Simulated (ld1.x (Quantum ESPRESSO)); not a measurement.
## BP86 PAW dataset for actinium, scalar-relativistic all-electron reference.

ld1.x (Quantum ESPRESSO) 7.5 was run on this input:

```
&input
   title='Ac', zed=89., rel=1, dft='BP', iswitch=3,
   config='[Rn] 5f-2 6d1 7s2 7p0',
   nld=4, rlderiv=4.25, eminld=-5.0, emaxld=5.0, deld=0.02
 /
 &inputp
   pseudotype=3, lpaw=.true., tm=.true., lloc=-1, rcloc=2.20,
   nlcc=.true., new_core_ps=.true.,
   which_augfun='PSQ', rmatch_augfun_nc=.true.,
   file_pseudopw='Ac.UPF', file_wfcaegen='ae.wfc', file_wfcncgen='nc.wfc', file_beta='beta', file_chi='chi', file_wfcusgen='us.wfc'
 /
8
6S  1  0   2.00   0.00  2.65  3.00  0.0
7S  2  0   2.00   0.00  2.65  3.00  0.0
6P  2  1   6.00   0.00  2.55  3.00  0.0
7P  3  1   0.00   0.00  2.55  3.00  0.0
6D  3  2   1.00   0.00  3.50  3.90  0.0
6D  3  2   0.00   0.50  3.50  3.90  0.0
5F  4  3  -2.00   0.25  2.35  2.90  0.0
5F  4  3  -2.00   1.00  2.35  2.90  0.0
 &test
   configts(1)='6s2 6p6 6d1 7s2 7p0'
 /
```

Command:

```bash
ld1.x < Ac.in > Ac.out
```

Output (shortened: banner, matrices, multipoles, cross overlaps and the repeated all-electron block are left out):

```
Program LD1 v.7.5
     --------------------------- All-electron run ----------------------------

     Ac
     scalar relativistic calculation

     atomic number is 89.00
     dft =BP   lsd =0 sic =0 latt =0  beta=0.20 tr2=1.0E-14
     Exchange-correlation= BP
                           (   1   1   1   1   0   0   0)
     mesh =1289 r(mesh) = 100.62127 a.u. xmin = -7.00 dx = 0.01250
     1 Ry =  13.60569312 eV, c = 137.03599908

     n l     nl                  e(Ry)          e(Ha)          e(eV)
     1 0     1S 1( 2.00)     -7874.3609     -3937.1805   -107136.1383
     2 0     2S 1( 2.00)     -1453.6337      -726.8169    -19777.6942
     2 1     2P 1( 6.00)     -1220.0773      -610.0386    -16599.9969
     3 0     3S 1( 2.00)      -362.5004      -181.2502     -4932.0685
     3 1     3P 1( 6.00)      -297.1245      -148.5622     -4042.5842
     4 0     4S 1( 2.00)       -90.0774       -45.0387     -1225.5653
     4 1     4P 1( 6.00)       -68.7056       -34.3528      -934.7879
     3 2     3D 1(10.00)      -237.6489      -118.8245     -3233.3781
     5 0     5S 1( 2.00)       -19.3245        -9.6623      -262.9234
     5 1     5P 1( 6.00)       -12.8794        -6.4397      -175.2336
     4 2     4D 1(10.00)       -46.2594       -23.1297      -629.3915
     6 0     6S 1( 2.00)        -2.9918        -1.4959       -40.7060
     5 2     5D 1(10.00)        -5.8953        -2.9476       -80.2096
     4 3     4F 1(14.00)       -22.1161       -11.0581      -300.9054
     6 1     6P 1( 6.00)        -1.4857        -0.7429       -20.2145
     6 2     6D 1( 1.00)        -0.1742        -0.0871        -2.3700
     7 0     7S 1( 2.00)        -0.2996        -0.1498        -4.0769
     7 1     7P 1( 0.00)        -0.0926        -0.0463        -1.2601

     final scf error:  5.5E-15 reached in  45 iterations

     Etot =  -51413.066262 Ry,  -25706.533131 Ha, -699510.402073 eV

     Ekin =   59741.604544 Ry,   29870.802272 Ha,  812825.938098 eV
     Encl = -129532.046429 Ry,  -64766.023214 Ha,-1762373.273301 eV
     Eh   =   19272.241314 Ry,    9636.120657 Ha,  262212.201105 eV
     Exc  =    -894.865691 Ry,    -447.432845 Ha,  -12175.267974 eV

     normalization and overlap integrals

     s(1S/1S) =  1.000000  <r> =   0.0143  <r2> =    0.0003  r(max) =   0.0086
     s(2S/2S) =  1.000000  <r> =   0.0602  <r2> =    0.0043  r(max) =   0.0510
     s(2P/2P) =  1.000000  <r> =   0.0556  <r2> =    0.0038  r(max) =   0.0428
     s(3S/3S) =  1.000000  <r> =   0.1552  <r2> =    0.0276  r(max) =   0.1439
     s(3P/3P) =  1.000000  <r> =   0.1588  <r2> =    0.0293  r(max) =   0.1457
     s(4S/4S) =  1.000000  <r> =   0.3376  <r2> =    0.1286  r(max) =   0.3203
     s(4P/4P) =  1.000000  <r> =   0.3625  <r2> =    0.1492  r(max) =   0.3409
     s(3D/3D) =  1.000000  <r> =   0.1442  <r2> =    0.0243  r(max) =   0.1193
     s(5S/5S) =  1.000000  <r> =   0.7138  <r2> =    0.5694  r(max) =   0.6696
     s(5P/5P) =  1.000000  <r> =   0.8046  <r2> =    0.7265  r(max) =   0.7493
     s(4D/4D) =  1.000000  <r> =   0.3773  <r2> =    0.1639  r(max) =   0.3452
     s(6S/6S) =  1.000000  <r> =   1.5986  <r2> =    2.8552  r(max) =   1.4533
     s(5D/5D) =  1.000000  <r> =   0.9608  <r2> =    1.0497  r(max) =   0.8597
     s(4F/4F) =  1.000000  <r> =   0.3787  <r2> =    0.1688  r(max) =   0.3009
     s(6P/6P) =  1.000000  <r> =   1.9764  <r2> =    4.4003  r(max) =   1.7531
     s(6D/6D) =  1.000000  <r> =   3.5452  <r2> =   14.9696  r(max) =   2.6482
     s(7S/7S) =  1.000000  <r> =   4.3187  <r2> =   21.0153  r(max) =   3.7579
     s(7P/7P) =  1.000000  <r> =   6.1803  <r2> =   43.5898  r(max) =   5.2011

     ------------------------ End of All-electron run ------------------------

     --------------------- Generating PAW atomic setup --------------------

      Generating local potential from pseudized AE potential:
      Matching radius rcloc =   2.2000

      Local pseudo, rcloc= 2.195 Estimated cut-off energy=     5.20 Ry

      Computing core charge for nlcc:

       r > 1.30 : true rho core
      Core charge pseudized with two Bessel functions
      Integrated core pseudo-charge :  24.29
      Wfc-us  6S rcutus= 2.963  Estimated cut-off energy=     6.60 Ry
      Wfc-us  7S rcutus= 2.963  Estimated cut-off energy=    13.41 Ry
      Wfc-us  6P rcutus= 2.963  Estimated cut-off energy=     9.71 Ry
      Wfc-us  7P rcutus= 2.963  Estimated cut-off energy=    17.69 Ry
      Wfc-us  6D rcutus= 3.902  Estimated cut-off energy=     7.56 Ry
      Wfc-us  6D rcutus= 3.902  Estimated cut-off energy=    12.85 Ry
      Wfc-us  5F rcutus= 2.890  Estimated cut-off energy=    24.12 Ry
      Wfc-us  5F rcutus= 2.890  Estimated cut-off energy=    16.36 Ry

     Required augmentation: PSQ   radius:    3.900000

     Q pseudized with Bessel functions
     Expected ecutrho=     103.6959 due to l1=  3   l2=  3

     Estimated PAW energy = -942.714409 Ryd

     ------------------- End of pseudopotential generation -------------------

     Computing logarithmic derivative in   4.23182
     Computing logarithmic derivative in   4.23182
     Computing the partial wave expansion
     R is outside the sphere for l=    0 j= 0.00
     R is outside the sphere for l=    0 j= 0.00
     R is outside the sphere for l=    1 j= 0.00
     R is outside the sphere for l=    1 j= 0.00
     R is outside the sphere for l=    2 j= 0.00
     R is outside the sphere for l=    2 j= 0.00
     R is outside the sphere for l=    3 j= 0.00
     R is outside the sphere for l=    3 j= 0.00

     ---------------------- Testing the pseudopotential ----------------------

     Ac
     scalar relativistic calculation

     atomic number is 89.00   valence charge is 11.00
     dft = SLA  PZ   B88  P86   lsd =0 sic =0 latt =0  beta=0.20 tr2=1.0E-14
     mesh =1289 r(mesh) = 100.62127 xmin = -7.00 dx = 0.01250

     n l     nl             e AE (Ry)        e PS (Ry)    De AE-PS (Ry)
     1 0     6S   1( 2.00)       -2.99184       -2.99181       -0.00003
     2 1     6P   1( 6.00)       -1.48574       -1.48571       -0.00003
     3 2     6D   1( 1.00)       -0.17419       -0.17418       -0.00001
     2 0     7S   1( 2.00)       -0.29965       -0.29965       -0.00000
     3 1     7P   1( 0.00)       -0.09261       -0.09261       -0.00000

     eps = 9.7E-15  iter =  7

     Etot =  -51413.066262 Ry,  -25706.533131 Ha, -699510.402073 eV
     Etotps =  -942.714410 Ry,    -471.357205 Ha,  -12826.282969 eV

     Ekin =     122.269787 Ry,      61.134893 Ha,    1663.565197 eV
     Encl =    -216.083209 Ry,    -108.041604 Ha,   -2939.961830 eV
     Ehrt =      45.964709 Ry,      22.982355 Ha,     625.381730 eV
     Ecxc =    -894.865697 Ry,    -447.432849 Ha,  -12175.268066 eV
     (Ecc =     -60.333505 Ry,     -30.166753 Ha,    -820.879159 eV)

     ---------------------- End of pseudopotential test ----------------------
```

The ghost test of this file was not conclusive. Its overlap operator is not positive definite in a basis up to 400 Ry (lowest eigenvalue p -0.01, d -0.06), so the file is unfit for use: the generalised eigenproblem breaks down once the basis is large enough, and its test numbers describe a broken file.

Generation and configuration tests took about 4.1 s on one core of a shared server CPU.

Transferability test of the new file with ld1.x, input:

```
&input
   title='Ac', zed=89., rel=1, dft='BP', iswitch=2,
   config='[Rn] 5f-2 6d1 7s2 7p0'
 /
 &test
   file_pseudo='Ac.UPF', nconf=8,
   configts(1)='6s2 6p6 6d1 7s2 7p0',
   configts(2)='6s2 6p6 6d1 7s1 7p0',
   configts(3)='6s2 6p6 6d1 7s0 7p0',
   configts(4)='6s2 6p6 6d0 7s0 7p0',
   configts(5)='6s2 6p6 6d0 7s2 7p1',
   configts(6)='6s2 6p6 6d2 7s0 7p0',
   configts(7)='6s2 6p6 6d0 7s2 7p0',
   configts(8)='6s2 6p6 6d1 7s1.5 7p0'
 /
```

```bash
ld1.x < Ac.test.in > Ac.test.out
```

Pseudopotential blocks of its output, shortened (energy terms left out):

```
     ---------------------- Testing the pseudopotential ----------------------

     n l     nl             e AE (Ry)        e PS (Ry)    De AE-PS (Ry)
     1 0     6S   1( 2.00)       -2.99184       -2.99181       -0.00003
     2 1     6P   1( 6.00)       -1.48574       -1.48571       -0.00003
     3 2     6D   1( 1.00)       -0.17419       -0.17418       -0.00001
     2 0     7S   1( 2.00)       -0.29965       -0.29965       -0.00000
     3 1     7P   1( 0.00)       -0.09261       -0.09261       -0.00000

     eps = 4.1E-15  iter =  7

     Etot =  -51413.066262 Ry,  -25706.533131 Ha, -699510.402073 eV
     Etotps =  -942.714410 Ry,    -471.357205 Ha,  -12826.282959 eV

     ---------------------- End of pseudopotential test ----------------------

          ---------------------- Testing the pseudopotential ----------------------

     n l     nl             e AE (Ry)        e PS (Ry)    De AE-PS (Ry)
     1 0     6S   1( 2.00)       -3.41905       -3.41718       -0.00187
     2 1     6P   1( 6.00)       -1.91027       -1.91019       -0.00008
     3 2     6D   1( 1.00)       -0.55884       -0.55908        0.00025
     2 0     7S   1( 1.00)       -0.65166       -0.65097       -0.00069
     3 1     7P   1( 0.00)       -0.38635       -0.38690        0.00055

     eps = 2.0E-15  iter = 12

     Etot =  -51412.594097 Ry,  -25706.297048 Ha, -699503.977939 eV
     Etotps =  -942.242396 Ry,    -471.121198 Ha,  -12819.860890 eV
     dEtot_ae =       0.472165 Ry
     dEtot_ps =       0.472013 Ry,   Delta E=       0.000152 Ry

     ---------------------- End of pseudopotential test ----------------------

          ---------------------- Testing the pseudopotential ----------------------

     n l     nl             e AE (Ry)        e PS (Ry)    De AE-PS (Ry)
     1 0     6S   1( 2.00)       -3.91030       -3.90556       -0.00474
     2 1     6P   1( 6.00)       -2.39518       -2.39320       -0.00198
     3 2     6D   1( 1.00)       -0.98827       -0.98795       -0.00032
     2 0     7S   1( 0.00)       -1.02489       -1.02554        0.00065
     3 1     7P   1( 0.00)       -0.69807       -0.69854        0.00048

     eps = 5.4E-15  iter = 10

     Etot =  -51411.755575 Ry,  -25705.877787 Ha, -699492.569262 eV
     Etotps =  -941.404435 Ry,    -470.702217 Ha,  -12808.459847 eV
     dEtot_ae =       1.310687 Ry
     dEtot_ps =       1.309975 Ry,   Delta E=       0.000713 Ry

     ---------------------- End of pseudopotential test ----------------------

          ---------------------- Testing the pseudopotential ----------------------

     n l     nl             e AE (Ry)        e PS (Ry)    De AE-PS (Ry)
     1 0     6S   1( 2.00)       -4.57970       -4.57407       -0.00563  !
     2 1     6P   1( 6.00)       -3.03957       -3.03733       -0.00224
     3 2     6D   1( 0.00)       -1.53738       -1.53701       -0.00038
     2 0     7S   1( 0.00)       -1.48334       -1.48311       -0.00023
     3 1     7P   1( 0.00)       -1.09016       -1.09094        0.00078

     eps = 7.1E-15  iter = 14

     Etot =  -51410.497372 Ry,  -25705.248686 Ha, -699475.450543 eV
     Etotps =  -940.146571 Ry,    -470.073285 Ha,  -12791.345731 eV
     dEtot_ae =       2.568890 Ry
     dEtot_ps =       2.567839 Ry,   Delta E=       0.001051 Ry

     ---------------------- End of pseudopotential test ----------------------

          ---------------------- Testing the pseudopotential ----------------------

     n l     nl             e AE (Ry)        e PS (Ry)    De AE-PS (Ry)
     1 0     6S   1( 2.00)       -3.16367       -3.16373        0.00006
     2 1     6P   1( 6.00)       -1.64615       -1.64606       -0.00009
     3 2     6D   1( 0.00)       -0.28299       -0.28300        0.00001
     2 0     7S   1( 2.00)       -0.38160       -0.38169        0.00009
     3 1     7P   1( 1.00)       -0.14873       -0.14868       -0.00005

     eps = 1.0E-15  iter = 17

     Etot =  -51412.959291 Ry,  -25706.479646 Ha, -699508.946663 eV
     Etotps =  -942.607685 Ry,    -471.303842 Ha,  -12824.830895 eV
     dEtot_ae =       0.106971 Ry
     dEtot_ps =       0.106725 Ry,   Delta E=       0.000246 Ry

     ---------------------- End of pseudopotential test ----------------------

          ---------------------- Testing the pseudopotential ----------------------

     n l     nl             e AE (Ry)        e PS (Ry)    De AE-PS (Ry)
     1 0     6S   1( 2.00)       -3.33099       -3.32721       -0.00378
     2 1     6P   1( 6.00)       -1.83090       -1.82951       -0.00140
     3 2     6D   1( 2.00)       -0.50506       -0.50496       -0.00010
     2 0     7S   1( 0.00)       -0.60917       -0.60997        0.00080
     3 1     7P   1( 0.00)       -0.35532       -0.35568        0.00037

     eps = 5.3E-15  iter = 19

     Etot =  -51412.495666 Ry,  -25706.247833 Ha, -699502.638718 eV
     Etotps =  -942.144252 Ry,    -471.072126 Ha,  -12818.525574 eV
     dEtot_ae =       0.570596 Ry
     dEtot_ps =       0.570157 Ry,   Delta E=       0.000439 Ry

     ---------------------- End of pseudopotential test ----------------------

          ---------------------- Testing the pseudopotential ----------------------

     n l     nl             e AE (Ry)        e PS (Ry)    De AE-PS (Ry)
     1 0     6S   1( 2.00)       -3.51302       -3.51380        0.00078
     2 1     6P   1( 6.00)       -1.99429       -1.99264       -0.00165
     3 2     6D   1( 0.00)       -0.61469       -0.61360       -0.00109
     2 0     7S   1( 2.00)       -0.69371       -0.69472        0.00101
     3 1     7P   1( 0.00)       -0.41532       -0.41396       -0.00136

     eps = 5.4E-15  iter = 17

     Etot =  -51412.679938 Ry,  -25706.339969 Ha, -699505.145866 eV
     Etotps =  -942.328725 Ry,    -471.164362 Ha,  -12821.035447 eV
     dEtot_ae =       0.386324 Ry
     dEtot_ps =       0.385685 Ry,   Delta E=       0.000639 Ry

     ---------------------- End of pseudopotential test ----------------------

          ---------------------- Testing the pseudopotential ----------------------

     n l     nl             e AE (Ry)        e PS (Ry)    De AE-PS (Ry)
     1 0     6S   1( 2.00)       -3.19601       -3.19530       -0.00070
     2 1     6P   1( 6.00)       -1.68900       -1.68910        0.00010
     3 2     6D   1( 1.00)       -0.35917       -0.35935        0.00018
     2 0     7S   1( 1.50)       -0.47059       -0.47034       -0.00025
     3 1     7P   1( 0.00)       -0.23405       -0.23429        0.00024

     eps = 9.1E-15  iter = 11

     Etot =  -51412.874252 Ry,  -25706.437126 Ha, -699507.789639 eV
     Etotps =  -942.522392 Ry,    -471.261196 Ha,  -12823.670426 eV
     dEtot_ae =       0.192010 Ry
     dEtot_ps =       0.192018 Ry,   Delta E=      -0.000007 Ry

     ---------------------- End of pseudopotential test ----------------------
```
